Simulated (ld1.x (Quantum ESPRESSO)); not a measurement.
## Ba: TM pseudisation with PBE, fully relativistic reference atom.

ld1.x (Quantum ESPRESSO) 7.5 input, shortened:

```
&input
   title='Ba', zed=56., rel=2, dft='PBE', iswitch=3,
   config='[Xe] 5d0 6s0.5 6p0', rel_dist='average'
 /
 &inputp
   pseudotype=2, tm=.true., lloc=-2, rcloc=2.05,
   nlcc=.true., rcore=1.90
 /
3
5S  1  0   2.00   0.00  2.35  2.35  0.0
5P  2  1   6.00   0.00  2.25  2.25  0.0
5D  3  2   0.00   0.00  3.20  3.20  0.0
 &test
   configts(1)='5s2 5p6 5d0 6s0.5 6p0'
 /
```

Open shells are filled in proportion to 2j + 1 (rel_dist='average').

Occupied shells without a wave of their own: 6s. They enter only through the test configuration that unscreens the potential, and ld1.x also counts them in the model core charge.

All-electron outer shells of the reference configuration (PBE, scalar-relativistic, ld1.x):

```tsv
shell	level (eV)	outermost node (bohr)	outermost maximum (bohr)
4d	-98.66	0.32	0.70
5s	-42.55	0.80	1.47
5p	-27.53	0.86	1.67
6s	-9.96	1.94	3.71
5d	-9.91	1.00	2.34
6p	-7.06	2.29	4.59
```

Results:

```
Ghost test               : no extra level below or beside the all-electron valence levels (s, p1/2, p3/2, d3/2, d5/2, f tested) (spherical-Bessel basis up to 400 Ry, 20 bohr box)
Largest excitation error : +120 meV (all-electron minus pseudo) for 5s2 5p5 5d0 6s2 6p0, out of 7 test configurations
```

ld1.x takes every shell without a wave as core, so the model core holds the 6s electrons as well and exchange and correlation see them twice. This cancels in the reference configuration, but the file is broken for other ones, and its errors say nothing about a proper core correction.

Generation and tests took about 2.5 s on one core of a shared server CPU.
